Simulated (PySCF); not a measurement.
Identify the unknown among the candidates.

All candidates are C7H9NO.

| technique | computed result |
| --- | --- |
| Rotational structure | rotational constants A, B, C: 4.967, 0.914, 0.786 GHz [GFN2-xTB] |
| 13C NMR | chemical shifts (computed TMS as zero) by class: 154.2 (1 C), 152.0 (1 C), 140.1 (1 C), 139.7 (1 C), 128.4 (1 C), 76.4 (1 C), 61.5 (1 C) ppm [GIAO PBE0/pcSseg-1] |
| UV, strongest line | among the 6 lowest singlet transitions: S4 at 6.12 eV (203 nm, f = 0.059) [TDDFT PBE0/def2-SVPD] |
| 1H NMR | chemical shifts (computed TMS as zero) by class: 8.85 (1 H), 8.74 (1 H), 8.17 (1 H), 7.46 (1 H), 4.62 (2 H), 3.75 (3 H) ppm [GIAO PBE0/pcSseg-1] |
| UV, first state | lowest singlet excitation: 4.88 eV (254 nm, f = 0.004) [TDDFT PBE0/def2-SVPD] |
| NMR, other nuclei | isotropic shieldings of nuclei other than C and H, by class: -91 (1 N), 317 (1 O) ppm [GIAO PBE0/pcSseg-1] |
| Triplet | lowest triplet excitation (Tamm–Dancoff): 4.17 eV [TDA PBE0/def2-SVPD] |
| Polarisability | 91.8 au [PBE0/def2-SVPD] |

Gas-phase values; electronic properties from PySCF, density fitting. Levels stand in brackets. One conformer (not necessarily the lowest) at the GFN2-xTB geometry, without solvent, vibrations or thermal averaging. NMR values are class means; diastereotopic atoms form classes of their own.

Question: Which candidate is it?
A. `C=C=C=CC(=O)N(C)C`
B. `C#CC(=O)NCCC=C`
C. `COCc1cccnc1`
D. `C=CC(=C)/C=C/C(N)=O`

Answer: C. It is `COCc1cccnc1`. Numbering: `[CH3:1][O:2][CH2:3][c:4]1[cH:5][cH:6][cH:7][n:8][cH:9]1`. Its formula, C7H9NO, gives 4 degrees of unsaturation: 1 ring and 3 π bonds in the structure found (Kekulé form). 7 carbons fall into 7 classes; from least to most shielded: aromatic CH next to a ring nitrogen [C7] (154.2 ppm), aromatic CH next to a ring nitrogen [C9] (152.0 ppm), substituted aromatic carbon [C4] (140.1 ppm), aromatic CH carbon [C5] (139.7 ppm), aromatic CH carbon [C6] (128.4 ppm), chain sp3 carbon bound to oxygen [C3] (76.4 ppm), methoxy carbon [C1] (61.5 ppm). Hydrogen classes from least to most shielded: 1 H on an aromatic CH next to a ring nitrogen, C7 (8.85 ppm), 1 H on an aromatic CH next to a ring nitrogen, C9 (8.74 ppm), 1 H on an aromatic CH carbon, C5 (8.17 ppm), 1 H on an aromatic CH carbon, C6 (7.46 ppm), 2 H on an sp3 carbon bound to oxygen, C3 (4.62 ppm), 3 H on a methoxy carbon, C1 (3.75 ppm, a mean of values up to 0.6 ppm apart in this geometry). The other shieldings belong to: -91 ppm, pyridine-type nitrogen [N8]; 317 ppm, ether oxygen [O2]. S1 is mainly HOMO→LUMO (weight 0.78); the largest Löwdin shares of the orbital it empties are 0.44 on the pyridine-type nitrogen, 0.12 on each of 2 atoms of one kind (aromatic CH next to a ring nitrogen) and 0.07 on the substituted aromatic carbon, of the orbital it fills 0.24 on an aromatic CH carbon, 0.22 on the pyridine-type nitrogen, 0.12 on an aromatic CH carbon and 0.12 on an aromatic CH next to a ring nitrogen. The optimised geometry has point group C1 and is an asymmetric top.

The others, at the same levels:
- `C=C=C=CC(=O)N(C)C` fails: its computed 13C shifts are 196.4 (1 C), 187.9 (1 C), 165.3 (1 C), 111.1 (1 C), 109.9 (1 C), 37.8 (1 C), 35.7 (1 C) ppm, 1H shifts are 6.34 (1 H), 6.03 (2 H), 3.22 (3 H), 3.15 (3 H) ppm and rotational constant A is 4.511 GHz (against 4.967 GHz).
- `C=CC(=C)/C=C/C(N)=O` fails: its computed 13C shifts are 166.5 (1 C), 151.5 (1 C), 151.4 (1 C), 144.6 (1 C), 129.4 (1 C), 128.8 (1 C), 127.2 (1 C) ppm, 1H shifts are 7.75 (1 H), 6.79 (1 H), 6.04 (1 H), 5.85 (1 H), 5.71 (1 H), 5.68 (1 H), 5.61 (1 H), 4.77 (1 H), 4.62 (1 H) ppm and rotational constant A is 3.050 GHz (against 4.967 GHz).
- `C#CC(=O)NCCC=C` fails: its computed 13C shifts are 153.8 (1 C), 144.2 (1 C), 123.1 (1 C), 82.4 (1 C), 79.5 (1 C), 41.7 (1 C), 41.6 (1 C) ppm, 1H shifts are 6.31 (1 H), 5.49 (1 H), 5.39 (1 H), 4.94 (1 H), 3.67 (2 H), 2.13 (1 H), 2.11 (2 H) ppm and rotational constant A is 3.115 GHz (against 4.967 GHz).

Each candidate is one conformer, not necessarily the lowest. The conformers computed, where there is a choice (atom-mapped SMILES and torsion angles):
- `[CH3:1][O:2][CH2:3][c:4]1[cH:5][cH:6][cH:7][n:8][cH:9]1`: C1–O2–C3–C4 -179°, O2–C3–C4–C5 -26°
- `[CH2:1]=[C:2]=[C:3]=[CH:4][C:5](=[O:6])[N:7]([CH3:8])[CH3:9]`: C3–C4–C5–O6 23°, C4–C5–N7–C8 -174°
- `[CH2:1]=[CH:2][C:3](=[CH2:4])/[CH:5]=[CH:6]/[C:7]([NH2:8])=[O:9]`: C1–C2–C3–C4 149°, C2–C3–C5–C6 -27°, C5–C6–C7–N8 179°, H–N8–C7–C6 180°, H–N8–C7–C6 -1°
- `[CH:1]#[C:2][C:3](=[O:4])[NH:5][CH2:6][CH2:7][CH:8]=[CH2:9]`: C2–C3–N5–C6 178°, C3–N5–C6–C7 -115°, N5–C6–C7–C8 66°, C6–C7–C8–C9 119°

Wall-clock times with 18 atoms in the input: PBE0/pcSseg-1 NMR shielding (4 runs), 28 s to 2.2 min each; TDDFT PBE0/def2-SVPD, 44 s. They ran on one thread of Arm Neoverse V2 or Intel Xeon at 2.5 GHz (where recorded). The times give a sense of scale, and aren't a controlled comparison. Some hosts were shared, so the times are rough.
